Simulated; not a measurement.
A nudged elastic band was laid between two geometries of CH₇F₂NSi₂ (13 atoms, charge 0, multiplicity 1).

All numbers below come from an electronic-structure code, RKS BHLYP-D4/def2-SVP.

```yaml
movable_images: 5
climbing_image: yes
spring: 5.0 eV/Å²
optimiser: quadratic models (default)
start_path: IDPP
force_threshold: 0.05 eV/Å
iteration_limit: 60
end_points: relaxed
```

Initial state:

```xyz
13
Properties=species:S:1:pos:R:3
N -1.900 -0.513 -1.534
C -0.715 0.199 -1.075
Si 0.132 -0.599 0.401
F -1.034 -0.847 1.511
Si 1.782 0.762 1.362
F 1.210 2.281 1.304
H -1.670 -1.444 -1.852
H -2.568 -0.617 -0.784
H -0.991 1.225 -0.807
H -0.005 0.304 -1.904
H 0.666 -1.937 0.047
H 2.078 0.430 2.772
H 3.036 0.722 0.575
```

Final state:

```xyz
13
Properties=species:S:1:pos:R:3
N -1.903 -0.637 -1.361
C -0.863 0.198 -0.794
Si 0.086 -0.689 0.554
F -0.873 -0.966 1.832
Si 1.851 0.687 1.258
F 1.328 2.215 1.069
H -1.514 -1.415 -1.873
H -2.486 -0.121 -2.003
H -1.317 1.070 -0.309
H -0.139 0.614 -1.519
H 0.571 -2.007 0.078
H 2.225 0.495 2.675
H 3.054 0.520 0.408
```

Task: Which bonds break or form, and what moves?

Result: No bond is made or broken. The height of N1 over the plane of its neighbours goes from 0.37 to -0.36 Å.

Task: Give the energies along the band, and the barrier.

Result: It converged. The highest image is number 3 of 0 to 6, 0.193 eV above the first end and 0.186 eV above the last; the last end lies 0.007 eV above the first. A vibrational analysis at the climbing image gives one clearly imaginary mode, 655i cm⁻¹: a first-order saddle point.

| image | path coordinate (Å) | energy (eV) | height of N1 over the plane of its neighbours (Å) |
| --- | --- | --- | --- |
| 0 | 0.00 | 0.000 | 0.37 |
| 1 | 0.37 | 0.007 | 0.37 |
| 2 | 0.74 | 0.043 | 0.33 |
| 3 | 1.11 | 0.193 | 0.01 |
| 4 | 1.46 | 0.050 | -0.31 |
| 5 | 1.81 | 0.014 | -0.36 |
| 6 | 2.16 | 0.007 | -0.36 |

Task: What is the geometry of the highest image?

Result: 
```xyz
13
Properties=species:S:1:pos:R:3
N -1.849 -0.637 -1.428
C -0.787 0.188 -0.931
Si 0.143 -0.633 0.480
F -0.890 -0.890 1.708
Si 1.869 0.743 1.278
F 1.314 2.269 1.173
H -1.662 -1.523 -1.850
H -2.805 -0.357 -1.350
H -1.208 1.117 -0.534
H -0.083 0.516 -1.713
H 0.659 -1.959 0.063
H 2.238 0.483 2.686
H 3.081 0.649 0.431
```

Task: What are the harmonic wavenumbers there?

Result: 655i, 33, 61, 70, 115, 148, 173, 270, 316, 444, 509, 681, 707, 764, 821, 855, 874, 916, 945, 988, 1051, 1170, 1339, 1358, 1481, 1655, 2271, 2287, 2302, 3038, 3165, 3758, 3888 cm⁻¹.

The band took 5 iterations and of the order of 4 core-minutes.

Time of the run: 120 s on 2 threads of Arm Neoverse V2, on a shared host, peak memory 0.32 GiB.
